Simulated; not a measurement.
Two members of one family (Oligo(phenylene ethynylene)), computed with an electronic-structure code in the gas phase. The two geometries come from different levels. Binding counts from free atoms in the multiplicity of their measured ground term, without zero-point energy. Sets without diffuse functions give affinities that are too small. A dash marks a value that wasn't run or was left out as unsound. The structures are stationary points that may keep the symmetry of their start. Remarks come from the PBE and PBE0 runs and from stability tests at other levels; not every state was tested. A HOMO above zero means that the electron is unbound at that level and held by the basis, or that self-interaction error raises the level; the energy of removing that electron tells which. HOMO above LUMO (over both spins in singlets and doublets, within one spin in higher multiplets; at PBE or PBE0), or a gap under 0.15 eV within one spin, warns that the state may not be the lowest or that an electron is smeared out.

First: C#Cc1ccc(C#Cc2ccc(C#Cc3ccccc3)cc2)cc1 (singlet, charge 0, r2SCAN-D4/def2-SVP geometry).

Cartesian coordinates in Å:
```
C 1.0658 10.0126 2.3776
C 0.9394 8.8339 2.0973
C 0.7925 7.4546 1.7683
C 0.2925 6.5387 2.7193
C 0.1484 5.1943 2.3985
C 0.4995 4.7171 1.1159
C 0.3525 3.3393 0.7886
C 0.2267 2.1531 0.5095
C 0.0816 0.7760 0.1836
C -1.1229 0.2890 -0.3732
C -1.2645 -1.0560 -0.6921
C -0.2082 -1.9658 -0.4648
C -0.3533 -3.3439 -0.7909
C -0.4796 -4.5280 -1.0741
C -0.6261 -5.9079 -1.4010
C -1.1249 -6.8223 -0.4479
C -1.2665 -8.1708 -0.7729
C -0.9157 -8.6317 -2.0469
C -0.4206 -7.7341 -2.9985
C -0.2760 -6.3827 -2.6847
C 0.9955 -1.4798 0.0923
C 1.1380 -0.1348 0.4107
C 0.9982 5.6351 0.1651
C 1.1423 6.9794 0.4859
H 1.1771 11.0522 2.6256
H 0.0182 6.8996 3.7135
H -0.2391 4.4901 3.1398
H -1.9453 0.9862 -0.5516
H -2.1996 -1.4231 -1.1223
H -1.3981 -6.4580 0.5453
H -1.6546 -8.8693 -0.0258
H -1.0295 -9.6902 -2.2974
H -0.1459 -8.0889 -3.9962
H 0.1098 -5.6777 -3.4247
H 1.8179 -2.1771 0.2707
H 2.0722 0.2332 0.8417
H 1.2725 5.2741 -0.8291
H 1.5298 7.6837 -0.2554
```

```tsv
level	HOMO (eV)	LUMO (eV)	gap (eV)	vertical IE (eV)	vertical EA (eV)	vertical triplet (eV)	binding per atom (eV)
PBE-D4/def2-SVP	-5.54	-2.32	3.21	–	–	–	5.75
PBE-D4/def2-TZVP	-5.59	-2.42	3.17	7.26	0.86	2.88	5.66
r2SCAN-D4/def2-TZVP	-5.73	-2.31	3.42	–	–	–	5.46
PBE0-D4/def2-SVP	-6.49	-1.60	4.89	–	–	–	5.61
PBE0-D4/def2-TZVP	-6.49	-1.67	4.82	7.68	0.57	3.00	5.53
```

Remarks: gap within one spin near zero at PBE or PBE0 (+1 doublet), HOMO above zero (-1 doublet), gap within one spin near zero at PBE or PBE0 (-1 doublet).

Second: C#Cc1ccc(C#Cc2ccc(C#Cc3ccc(C#Cc4ccccc4)cc3)cc2)cc1 (singlet, charge 0, PBE-D4/def2-SVP geometry).

```xyz
50

C    11.0730    5.9248    5.8652
C    10.0935    5.4010    5.3460
C     8.9541    4.7900    4.7417
C     8.2432    5.4500    3.7072
C     7.1288    4.8535    3.1167
C     6.6832    3.5745    3.5373
C     5.5440    2.9644    2.9341
C     4.5596    2.4389    2.4117
C     3.4203    1.8295    1.8079
C     3.5636    0.9859    0.6770
C     2.4492    0.3894    0.0865
C     1.1473    0.6129    0.6039
C     0.0075    0.0032    0.0014
C    -0.9773   -0.5234   -0.5191
C    -2.1158   -1.1332   -1.1219
C    -2.8141   -0.4847   -2.1733
C    -3.9290   -1.0816   -2.7626
C    -4.3907   -2.3493   -2.3249
C    -5.5297   -2.9586   -2.9270
C    -6.5139   -3.4857   -3.4482
C    -7.6555   -4.0954   -4.0522
C    -7.5078   -4.9585   -5.1679
C    -8.6301   -5.5531   -5.7547
C    -9.9148   -5.3012   -5.2455
C   -10.0725   -4.4486   -4.1406
C    -8.9572   -3.8486   -3.5457
C    -3.6921   -2.9969   -1.2724
C    -2.5779   -2.4012   -0.6830
C     1.0042    1.4574    1.7360
C     2.1177    2.0543    2.3255
C     7.3943    2.9154    4.5729
C     8.5088    3.5119    5.1634
H    11.9367    6.3874    6.3224
H     8.5818    6.4411    3.3729
H     6.5836    5.3717    2.3146
H     4.5683    0.8058    0.2688
H     2.5701   -0.2637   -0.7896
H    -2.4637    0.4974   -2.5211
H    -4.4630   -0.5719   -3.5775
H    -6.5004   -5.1524   -5.5630
H    -8.5019   -6.2221   -6.6196
H   -10.7956   -5.7719   -5.7093
H   -11.0775   -4.2490   -3.7367
H    -9.0746   -3.1793   -2.6803
H    -4.0422   -3.9803   -0.9264
H    -2.0426   -2.9109    0.1317
H    -0.0013    1.6371    2.1437
H     1.9977    2.7070    3.2025
H     7.0563    1.9238    4.9065
H     9.0545    2.9933    5.9648
```

Question: Estimate how these quantities change from the first to the second (second minus first).

Answer: 
| level | Δ HOMO (eV) | Δ LUMO (eV) | Δ gap (eV) | Δ vertical IE (eV) | Δ vertical EA (eV) | Δ vertical triplet (eV) | Δ binding per atom (eV) |
| --- | --- | --- | --- | --- | --- | --- | --- |
| PBE-D4/def2-SVP | 0.01 | -0.06 | -0.08 | – | – | – | 0.05 |
| PBE-D4/def2-TZVP | 0.01 | -0.06 | -0.08 | -0.28 | 0.33 | -0.05 | 0.04 |
| r2SCAN-D4/def2-TZVP | 0.01 | -0.07 | -0.08 | – | – | – | 0.04 |
| PBE0-D4/def2-SVP | 0.02 | -0.07 | -0.09 | – | – | – | 0.04 |
| PBE0-D4/def2-TZVP | 0.02 | -0.07 | -0.09 | -0.22 | 0.27 | -0.06 | 0.04 |

Remarks: gap within one spin near zero at PBE or PBE0 (+1 doublet), HOMO above zero (-1 doublet), gap within one spin near zero at PBE or PBE0 (-1 doublet).

Wall-clock times: PBE-D4/def2-SVP single point (2 runs, 38 to 50 atoms), 2.7 to 15 s each; PBE0-D4/def2-SVP single point (2 runs, 38 to 50 atoms), 4.7 to 13 s each; r2SCAN-D4/def2-SVP relaxation (38 atoms), 10 s; PBE-D4/def2-TZVP single point (8 runs, 38 to 50 atoms), 6.5 to 27 s each; r2SCAN-D4/def2-TZVP single point (2 runs, 38 to 50 atoms), 11 to 16 s each; PBE0-D4/def2-TZVP single point (8 runs, 38 to 50 atoms), 6 to 46 s each; PBE-D4/def2-SVP relaxation (50 atoms), 22 s. They ran on one NVIDIA H100 GPU, with 2 threads of AMD EPYC 7R13. Launch command: `dft run in.yaml --threads 2 --pin off --events-out ev --progress --plain --max-ram 32768MiB --backend cuda --devices 0, --max-vram 18GiB`. The times give a sense of scale, and aren't a controlled comparison. The hosts and some GPUs were shared, and the program was a development build.
